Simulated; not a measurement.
Species: sum formula HSiO₂, charge 0, multiplicity 2. It need not be the lowest isomer of its formula. SMILES: [O][Si]O

Atoms: Si1, O2, O3, H4. Bonds: Si1-O2, Si1-O3, O3-H4.

Optimised bond lengths (Å) and angles (degrees) at several levels: HF/def2-TZVP with the program; B3LYP-D3(BJ)/def2-TZVP with the program; PBE0/def2-TZVP with the program.

```csv
coordinate,HF/def2-TZVP,B3LYP-D3(BJ)/def2-TZVP,PBE0/def2-TZVP
Si1-O2,…,1.528,1.521
Si1-O3,…,1.639,1.632
O3-H4,…,0.964,0.962
O2-Si1-O3,…,124.5,125.3
Si1-O3-H4,…,118.3,117.6
```

Task: What belongs in the gaps?

Result: 
- Si1-O2, HF/def2-TZVP: 1.489
- Si1-O3, HF/def2-TZVP: 1.602
- O3-H4, HF/def2-TZVP: 0.942
- O2-Si1-O3, HF/def2-TZVP: 126.5
- Si1-O3-H4, HF/def2-TZVP: 121.9
